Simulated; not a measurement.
Relaxation of GeH3(iBu) (intended: SMILES CC(C)[CH2][GeH3]; bond C2-C3 stretched by 1.4 A). Method: PBE0/def2-TZVP, restricted.

Input:
```yaml
crystal:
  periodic: [false, false, false]
  atoms:
    - { symbol: Ge, position_ang: [2.5853, 1.0816, 0.35] }
    - { symbol: C, position_ang: [1.2692, 0.0571, 1.4086] }
    - { symbol: C, position_ang: [-1.2873, -0.5477, 0.1165] }
    - { symbol: C, position_ang: [-1.116, -1.629, -0.9454] }
    - { symbol: C, position_ang: [-1.897, 0.7084, -0.4954] }
    - { symbol: H, position_ang: [3.9003, 1.0806, 1.0683] }
    - { symbol: H, position_ang: [2.8468, 0.5346, -1.0173] }
    - { symbol: H, position_ang: [2.1979, 2.5172, 0.1768] }
    - { symbol: H, position_ang: [1.0861, 0.6294, 2.3233] }
    - { symbol: H, position_ang: [1.7433, -0.8768, 1.7233] }
    - { symbol: H, position_ang: [-1.9756, -0.9285, 0.8815] }
    - { symbol: H, position_ang: [-0.3891, -1.3121, -1.6899] }
    - { symbol: H, position_ang: [-2.0586, -1.826, -1.4508] }
    - { symbol: H, position_ang: [-0.7696, -2.5551, -0.4977] }
    - { symbol: H, position_ang: [-1.2988, 1.033, -1.3493] }
    - { symbol: H, position_ang: [-1.924, 1.5165, 0.2358] }
    - { symbol: H, position_ang: [-2.9133, 0.5166, -0.8378] }
basis:
  gaussian: { orbitals: def2-TZVP }
hamiltonian:
  xc: pbe0
magnetization:
  spin_polarized: false
relax:
  f_tol: 0.004
  max_steps: 150
  escape_saddle: false
```

Output:

```
[...]
integrals: 0.21 GiB planned
1649 factors; their error is unknown
mean field: 1.86 GiB planned
mean field -60851.13006962 eV, -2236.2377836812 hartree, gradient 1.1e-5 eV, S^2 0.000000; 0 other end points of the search recorded, 0 dependent functions left out
the calculation of the forces begins
reference -60851.13010719 eV, -2236.2377850617 hartree; 34, 34 occupied and 210, 210 virtual orbitals, 1649 factors
relax step  21: F+E_penalty+E_count = -60851.13006962 eV  Δ(F+E_penalty+E_count) = -7.316e-5 eV  max|allowed force component| = 2.065e-2 eV/Å  Δτ_max = 0.0044 Å  (32 SCF iters, accepted)
these checks for a lower state are left out or cut short: starts, cluster_reference, orbital_swaps, neighbouring_geometries, increment
integrals: 0.21 GiB planned
1649 factors; their error is unknown
mean field: 1.85 GiB planned
mean field evaluation 160: about -60850.8895 eV, gradient 4.3e-4 eV
mean field -60851.13012100 eV, -2236.2377855694 hartree, gradient 1.1e-5 eV, S^2 0.000000; 0 other end points of the search recorded, 0 dependent functions left out
the calculation of the forces begins
reference -60851.13015856 eV, -2236.2377869498 hartree; 34, 34 occupied and 210, 210 virtual orbitals, 1649 factors
relax step  22: F+E_penalty+E_count = -60851.13012100 eV  Δ(F+E_penalty+E_count) = -5.138e-5 eV  max|allowed force component| = 1.810e-3 eV/Å  Δτ_max = 0.0049 Å  (32 SCF iters, accepted)
these checks for a lower state are left out or cut short: starts, cluster_reference, orbital_swaps, neighbouring_geometries, increment
integrals: 0.21 GiB planned
1649 factors; their error is unknown
mean field: 1.86 GiB planned
mean field -60851.13014145 eV, -2236.2377863207 hartree, gradient 1.1e-5 eV, S^2 0.000000; 0 other end points of the search recorded, 0 dependent functions left out
the calculation of the forces begins
reference -60851.13017901 eV, -2236.2377877012 hartree; 34, 34 occupied and 210, 210 virtual orbitals, 1649 factors
relax step  23: F+E_penalty+E_count = -60851.13014145 eV  Δ(F+E_penalty+E_count) = -2.044e-5 eV  max|allowed force component| = 8.429e-4 eV/Å  Δτ_max = 0.0184 Å  (31 SCF iters, accepted)
these checks for a lower state are left out or cut short: starts, cluster_reference, orbital_swaps, neighbouring_geometries, increment
integrals: 0.21 GiB planned
1649 factors; their error is unknown
mean field: 1.85 GiB planned
mean field -60851.13013082 eV, -2236.2377859300 hartree, gradient 1.1e-5 eV, S^2 0.000000; 0 other end points of the search recorded, 0 dependent functions left out
the calculation of the forces begins
reference -60851.13016840 eV, -2236.2377873113 hartree; 34, 34 occupied and 210, 210 virtual orbitals, 1649 factors
relax step  24: F+E_penalty+E_count = -60851.13013082 eV  Δ(F+E_penalty+E_count) = +1.063e-5 eV  max|allowed force component| = 2.116e-2 eV/Å  Δτ_max = 0.0759 Å  (30 SCF iters, rejected (line search))
these checks for a lower state are left out or cut short: starts, cluster_reference, orbital_swaps, neighbouring_geometries, increment
integrals: 0.21 GiB planned
1649 factors; their error is unknown
mean field: 1.86 GiB planned
mean field -60851.13017077 eV, -2236.2377873983 hartree, gradient 1.1e-5 eV, S^2 0.000000; 0 other end points of the search recorded, 0 dependent functions left out
the calculation of the forces begins
reference -60851.13020834 eV, -2236.2377887792 hartree; 34, 34 occupied and 210, 210 virtual orbitals, 1649 factors
relax step  25: F+E_penalty+E_count = -60851.13017077 eV  Δ(F+E_penalty+E_count) = -2.932e-5 eV  max|allowed force component| = 5.521e-3 eV/Å  Δτ_max = 0.0375 Å  (31 SCF iters, accepted)
these checks for a lower state are left out or cut short: starts, cluster_reference, orbital_swaps, neighbouring_geometries, increment
integrals: 0.21 GiB planned
1649 factors; their error is unknown
mean field: 1.85 GiB planned
mean field evaluation 192: about -60851.1302 eV, gradient 1.1e-5 eV
mean field -60851.13017505 eV, -2236.2377875557 hartree, gradient 1.1e-5 eV, S^2 0.000000; 0 other end points of the search recorded, 0 dependent functions left out
the calculation of the forces begins
reference -60851.13021264 eV, -2236.2377889369 hartree; 34, 34 occupied and 210, 210 virtual orbitals, 1649 factors
relax step  26: F+E_penalty+E_count = -60851.13017505 eV  Δ(F+E_penalty+E_count) = -4.284e-6 eV  max|allowed force component| = 1.045e-2 eV/Å  Δτ_max = 0.0374 Å  (31 SCF iters, accepted)
these checks for a lower state are left out or cut short: starts, cluster_reference, orbital_swaps, neighbouring_geometries, increment
integrals: 0.21 GiB planned
1649 factors; their error is unknown
mean field: 1.85 GiB planned
mean field -60851.13018630 eV, -2236.2377879691 hartree, gradient 1.1e-5 eV, S^2 0.000000; 0 other end points of the search recorded, 0 dependent functions left out
the calculation of the forces begins
reference -60851.13022388 eV, -2236.2377893502 hartree; 34, 34 occupied and 210, 210 virtual orbitals, 1649 factors
relax step  27: F+E_penalty+E_count = -60851.13018630 eV  Δ(F+E_penalty+E_count) = -1.125e-5 eV  max|allowed force component| = 5.677e-3 eV/Å  Δτ_max = 0.0036 Å  (32 SCF iters, accepted)
these checks for a lower state are left out or cut short: starts, cluster_reference, orbital_swaps, neighbouring_geometries, increment
integrals: 0.21 GiB planned
1649 factors; their error is unknown
mean field: 1.85 GiB planned
mean field -60851.13019092 eV, -2236.2377881389 hartree, gradient 1.1e-5 eV, S^2 0.000000; 0 other end points of the search recorded, 0 dependent functions left out
the calculation of the forces begins
reference -60851.13022850 eV, -2236.2377895200 hartree; 34, 34 occupied and 210, 210 virtual orbitals, 1649 factors
relax step  28: F+E_penalty+E_count = -60851.13019092 eV  Δ(F+E_penalty+E_count) = -4.622e-6 eV  max|allowed force component| = 1.725e-3 eV/Å  Δτ_max = 0.0020 Å  (32 SCF iters, accepted)
these checks for a lower state are left out or cut short: starts, cluster_reference, orbital_swaps, neighbouring_geometries, increment
integrals: 0.21 GiB planned
1649 factors; their error is unknown
mean field: 1.85 GiB planned
mean field -60851.13019424 eV, -2236.2377882607 hartree, gradient 1.1e-5 eV, S^2 0.000000; 0 other end points of the search recorded, 0 dependent functions left out
the calculation of the forces begins
reference -60851.13023182 eV, -2236.2377896418 hartree; 34, 34 occupied and 210, 210 virtual orbitals, 1649 factors
relax step  29: F+E_penalty+E_count = -60851.13019424 eV  Δ(F+E_penalty+E_count) = -3.314e-6 eV  max|allowed force component| = 8.305e-4 eV/Å  Δτ_max = 0.0093 Å  (30 SCF iters, accepted)
integrals: 0.21 GiB planned
1649 factors; their error is unknown
mean field: 1.85 GiB planned
mean field evaluation 224: about -60850.6543 eV, gradient 9.9e0 eV
mean field -60851.13019424 eV, -2236.2377882607 hartree, gradient 1.1e-5 eV, S^2 0.000000; 1 other end points of the search recorded, 0 dependent functions left out
the calculation of the forces begins
reference -60851.13023182 eV, -2236.2377896418 hartree; 34, 34 occupied and 210, 210 virtual orbitals, 1649 factors
Total energy: -60851.13023182 eV, -2236.2377896418 hartree
Atom 0 at     1.975885     0.759185     0.059477 Å, force     0.000830    -0.000104    -0.000025 eV/Å
Atom 1 at     0.512167    -0.099936     1.057867 Å, force     0.000166     0.000169    -0.000301 eV/Å
Atom 2 at    -0.791963    -0.399915     0.315784 Å, force    -0.000366    -0.000141     0.000266 eV/Å
Atom 3 at    -0.594079    -1.395573    -0.818584 Å, force     0.000072     0.000165     0.000060 eV/Å
Atom 4 at    -1.477680     0.865490    -0.180065 Å, force     0.000096    -0.000143    -0.000045 eV/Å
Atom 5 at     3.164017     0.942396     1.022501 Å, force    -0.000019     0.000221     0.000401 eV/Å
Atom 6 at     2.455008    -0.096104    -1.127957 Å, force    -0.000276    -0.000092    -0.000317 eV/Å
Atom 7 at     1.581056     2.147530    -0.476940 Å, force    -0.000127    -0.000211     0.000008 eV/Å
Atom 8 at     0.311593     0.550486     1.915529 Å, force    -0.000160    -0.000044     0.000020 eV/Å
Atom 9 at     0.929793    -1.026006     1.466310 Å, force     0.000011     0.000107    -0.000001 eV/Å
Atom 10 at    -1.464354    -0.869166     1.046873 Å, force    -0.000066    -0.000002    -0.000079 eV/Å
Atom 11 at     0.034458    -0.976877    -1.610215 Å, force    -0.000080    -0.000020    -0.000040 eV/Å
Atom 12 at    -1.551656    -1.668601    -1.269254 Å, force     0.000007    -0.000057     0.000053 eV/Å
Atom 13 at    -0.115344    -2.313115    -0.466201 Å, force     0.000010     0.000130    -0.000059 eV/Å
Atom 14 at    -0.881717     1.365508    -0.949431 Å, force     0.000005     0.000019     0.000026 eV/Å
Atom 15 at    -1.635326     1.579574     0.632625 Å, force    -0.000060    -0.000027     0.000082 eV/Å
Atom 16 at    -2.452260     0.634925    -0.617819 Å, force    -0.000043     0.000030    -0.000049 eV/Å
Dipole moment:    -0.169563    -0.092305     0.091049 e Å
```

Vibrations at the relaxed geometry, end of the output:

```
Atom 10 at    -1.464354    -0.869166     1.046873 Å, force    -0.000090     0.000008    -0.000195 eV/Å
Atom 11 at     0.034458    -0.976877    -1.610215 Å, force     0.000128    -0.000556    -0.000546 eV/Å
Atom 12 at    -1.551656    -1.668601    -1.269254 Å, force     0.000033    -0.000136     0.000026 eV/Å
Atom 13 at    -0.115344    -2.313115    -0.466201 Å, force     0.000041     0.000155    -0.000047 eV/Å
Atom 14 at    -0.881717     1.365508    -0.949431 Å, force    -0.000127     0.000445    -0.000112 eV/Å
Atom 15 at    -1.635326     1.579574     0.632625 Å, force     0.000083    -0.000047     0.000108 eV/Å
Atom 16 at    -2.452260     0.634925    -0.617819 Å, force    -0.000127     0.000124     0.000064 eV/Å
Dipole moment:    -0.169557    -0.092309     0.091055 e Å
Vibrations: 24.03 127.66 158.80 237.95 251.21 347.30 360.95 444.32 486.85 513.78 663.42 803.60 818.35 838.49 888.46 895.16 926.97 974.26 989.54 1066.31 1074.23 1208.29 1236.39 1251.40 1353.30 1364.65 1398.22 1411.58 1445.42 1476.13 1484.51 1496.15 1499.16 2142.16 2143.29 2143.95 3007.16 3038.52 3041.78 3049.01 3094.05 3109.33 3114.01 3116.34 3118.66 cm⁻¹, zero-point energy 3.944871 eV
```

Outcome: the intended bonds are there; minimum. Another start of this set ends 5.94 kcal/mol lower at this level ([CH3][GeH2][CH](C)C; Cs). Bonds are judged by distance (1.2 times the sum of covalent radii, 1.32 for bridging hydrogen, 1.5 where pieces are held stiffly; atoms across a flat four-ring of two O, N, S or halogen bridges, and doubly bridged s-block atoms, are not joined).
